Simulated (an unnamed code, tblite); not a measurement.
Removing an electron: Al(NMe2)3 (C6H18AlN3). The state is a singlet with charge 0. Geometry: r2SCAN-D4/def2-SVP. The unnamed code, gas phase; energy differences of separate SCF runs; the oxidised species was run as a doublet alone.

Cartesian coordinates in Å:
```
Al -0.0011 0.0014 -0.0014
N -1.2144 1.2844 0.2969
C -1.4697 1.8574 1.5998
C -2.0449 1.8631 -0.7356
H -1.2895 2.9536 1.6129
H -0.8135 1.4070 2.3626
H -2.5200 1.7039 1.9289
H -1.8389 1.3971 -1.7131
H -3.1266 1.7242 -0.5235
H -1.8803 2.9567 -0.8449
N 0.7932 -0.1291 -1.6012
C 1.2916 -1.3715 -2.1484
C 1.0083 0.9926 -2.4878
H 0.8069 -1.6218 -3.1162
H 1.1004 -2.2095 -1.4582
H 2.3858 -1.3385 -2.3399
H 0.6310 1.9263 -2.0394
H 2.0862 1.1439 -2.7106
H 0.4972 0.8605 -3.4657
N 0.4188 -1.1531 1.3019
C -0.4948 -1.5474 2.3511
C 1.7093 -1.7943 1.4208
H -0.6746 -2.6438 2.3534
H -1.4728 -1.0540 2.2268
H -0.1140 -1.2856 3.3617
H 2.3880 -1.4640 0.6173
H 2.2016 -1.5580 2.3884
H 1.6367 -2.9017 1.3633
```

The xTB rows come from tblite. HSE06 is defined as in plane-wave codes, on full-range PBE exchange. Single mean-field runs in def2-TZVP are fitted with def2-universal-jkfit.

**Question.** Estimate orbital energies and vertical ionisation energies at: GFN1-xTB; GFN2-xTB; PBE0-D4/def2-TZVP; HSE06-D4/def2-TZVP.

**Answer.** 
```json
{"level": "GFN1-xTB", "−HOMO (eV)": "9.39", "vertical IE (eV)": "11.82", "−LUMO (eV)": "6.11", "HOMO–LUMO gap (eV)": "3.29"}
{"level": "GFN2-xTB", "−HOMO (eV)": "9.05", "vertical IE (eV)": "11.47", "−LUMO (eV)": "6.06", "HOMO–LUMO gap (eV)": "2.98"}
{"level": "PBE0-D4/def2-TZVP", "−HOMO (eV)": "5.92", "vertical IE (eV)": "7.48", "−LUMO (eV)": "-0.29", "HOMO–LUMO gap (eV)": "6.21"}
{"level": "HSE06-D4/def2-TZVP", "−HOMO (eV)": "5.52", "vertical IE (eV)": "7.44", "−LUMO (eV)": "0.08", "HOMO–LUMO gap (eV)": "5.44"}
```

Run but left out: PBE-D4/def2-TZVP (charge +1 doublet: an occupied level 0.14 eV above an empty one).  Raw xTB energy differences between charge states are shifted by several eV; the methods need an empirical correction for them.

Cost (inputs of 28 atoms), wall time on AMD EPYC 7R13 plus one NVIDIA H100 GPU: PBE0-D4/def2-TZVP single point in the unnamed code (2 runs), 1.7 to 6 s each on one NVIDIA H100 GPU, with 2 threads. The hosts and some GPUs were shared, and the unnamed code was a development build.
